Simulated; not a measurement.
All-electron atom: the radium ion Ra36+ in [Kr] 4d10 4f6.

Method: Dirac Kohn-Sham, PBE, spin-unpolarised, spherical densities, finite nucleus; open shells fill j = l - 1/2 first; Fermi nuclear charge, rms radius 5.7211 fm; computed with a radial shooting solver on a logarithmic mesh with Libxc functionals.

Energy parts (hartree):
part                       energy
total                 -24329.8126
kinetic                29237.2801
electron-nucleus      -59625.2045
Hartree                 6445.3443
exchange-correlation    -387.2325

Orbitals (lengths in bohr, moments of r in powers of bohr; r(max) is where P^2 peaks; r(90%) holds 90 % of the orbital's charge):
[
 {"orbital": "1s1/2", "occ.": "2", "eigenvalue (hartree)": "-3867.870", "r(90%)": "0.0269", "<1/r>": "113.4", "<r^2>": "0.0002965", "r(max)": "0.008784"},
 {"orbital": "2s1/2", "occ.": "2", "eigenvalue (hartree)": "-750.4233", "r(90%)": "0.0953", "<1/r>": "28.42", "<r^2>": "0.004398", "r(max)": "0.05190"},
 {"orbital": "2p1/2", "occ.": "2", "eigenvalue (hartree)": "-724.9244", "r(90%)": "0.0829", "<1/r>": "28.39", "<r^2>": "0.003055", "r(max)": "0.03743"},
 {"orbital": "2p3/2", "occ.": "4", "eigenvalue (hartree)": "-611.8858", "r(90%)": "0.0957", "<1/r>": "21.65", "<r^2>": "0.004225", "r(max)": "0.04585"},
 {"orbital": "3s1/2", "occ.": "2", "eigenvalue (hartree)": "-222.6249", "r(90%)": "0.231", "<1/r>": "10.42", "<r^2>": "0.02825", "r(max)": "0.1460"},
 {"orbital": "3p1/2", "occ.": "2", "eigenvalue (hartree)": "-211.0055", "r(90%)": "0.223", "<1/r>": "10.33", "<r^2>": "0.02546", "r(max)": "0.1355"},
 {"orbital": "3p3/2", "occ.": "4", "eigenvalue (hartree)": "-185.0736", "r(90%)": "0.246", "<1/r>": "8.565", "<r^2>": "0.03151", "r(max)": "0.1522"},
 {"orbital": "3d3/2", "occ.": "4", "eigenvalue (hartree)": "-166.2815", "r(90%)": "0.221", "<1/r>": "8.458", "<r^2>": "0.02376", "r(max)": "0.1175"},
 {"orbital": "3d5/2", "occ.": "6", "eigenvalue (hartree)": "-160.8962", "r(90%)": "0.228", "<1/r>": "8.085", "<r^2>": "0.02538", "r(max)": "0.1220"},
 {"orbital": "4s1/2", "occ.": "2", "eigenvalue (hartree)": "-87.79830", "r(90%)": "0.472", "<1/r>": "4.650", "<r^2>": "0.1237", "r(max)": "0.3201"},
 {"orbital": "4p1/2", "occ.": "2", "eigenvalue (hartree)": "-82.60223", "r(90%)": "0.473", "<1/r>": "4.558", "<r^2>": "0.1226", "r(max)": "0.3156"},
 {"orbital": "4p3/2", "occ.": "4", "eigenvalue (hartree)": "-75.24583", "r(90%)": "0.514", "<1/r>": "3.961", "<r^2>": "0.1453", "r(max)": "0.3456"},
 {"orbital": "4d3/2", "occ.": "4", "eigenvalue (hartree)": "-66.89172", "r(90%)": "0.514", "<1/r>": "3.814", "<r^2>": "0.1406", "r(max)": "0.3312"},
 {"orbital": "4d5/2", "occ.": "6", "eigenvalue (hartree)": "-65.43833", "r(90%)": "0.525", "<1/r>": "3.689", "<r^2>": "0.1472", "r(max)": "0.3396"},
 {"orbital": "4f5/2", "occ.": "6", "eigenvalue (hartree)": "-54.89179", "r(90%)": "0.505", "<1/r>": "3.480", "<r^2>": "0.1282", "r(max)": "0.2828"},
 {"orbital": "4f7/2", "occ.": "0", "eigenvalue (hartree)": "-54.48354", "r(90%)": "0.509", "<1/r>": "3.434", "<r^2>": "0.1308", "r(max)": "0.2861"},
 {"orbital": "5s1/2", "occ.": "0", "eigenvalue (hartree)": "-45.75876", "r(90%)": "0.843", "<1/r>": "2.442", "<r^2>": "0.4106", "r(max)": "0.6105"},
 {"orbital": "5p1/2", "occ.": "0", "eigenvalue (hartree)": "-43.41693", "r(90%)": "0.859", "<1/r>": "2.382", "<r^2>": "0.4227", "r(max)": "0.6178"},
 {"orbital": "5p3/2", "occ.": "0", "eigenvalue (hartree)": "-40.72919", "r(90%)": "0.913", "<1/r>": "2.158", "<r^2>": "0.4799", "r(max)": "0.6630"}
]

The highest occupied level is 4f5/2 at -1493.7 eV. The electron density at the nucleus is 4.428e+06 e/bohr^3.

Cost: the run behind this took 0.17 s (wall time) on one thread (processor not recorded).
